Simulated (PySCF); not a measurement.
# C₈H₇BrO₂: calculation and literature

Structure with atom numbers: `[CH3:1][O:2][C:3](=[O:4])[c:5]1[cH:6][cH:7][c:8]([Br:9])[cH:10][cH:11]1`. Each H is labelled by its parent atom.

PySCF 2.14 calculation with σ from GIAO-PBE0/pcSseg-1 and PBE0-D3(BJ)/def2-SVP structure; a single conformation, equivalent nuclei averaged, isolated molecule, non-relativistic.

Reference values: measured (solution, CD3CN, 313 K; ARKIVOC 2009 (viii) 212).
```json
{"atoms": "O4", "quantity": "δ $^{17}$O vs H2O (external)", "reference": "336.6", "computed": "–", "computed, scaled": "335.2"}
{"atoms": "O2", "quantity": "δ $^{17}$O vs H2O (external)", "reference": "125.6", "computed": "–", "computed, scaled": "122.9"}
```

Computed shifts are σ(ref) − σ with the named reference compound (TMS for H and C) calculated as an isolated molecule at the same level. The measured values may be among those fitted. Shieldings were converted by a linear fit to measured shifts: $^{17}$O (scatter 13.0 ppm rms, 14.4 ppm with the 2 outliers that the fit left out vs liquid water, solution or neat liquid). A few per cent of atoms miss by over 2 rms, more outside the fitted compound classes.

Relativistic effects, spin–orbit coupling among them, are left out; they matter for Br and for the light atoms bonded to it.

Cost: the PBE0/pcSseg-1 NMR shielding run behind this (18 atoms in its input) took 62 s on 2 threads of Intel Xeon Platinum 8259CL, with a peak memory of 2 GiB. The host was shared with other jobs, which can slow a run.
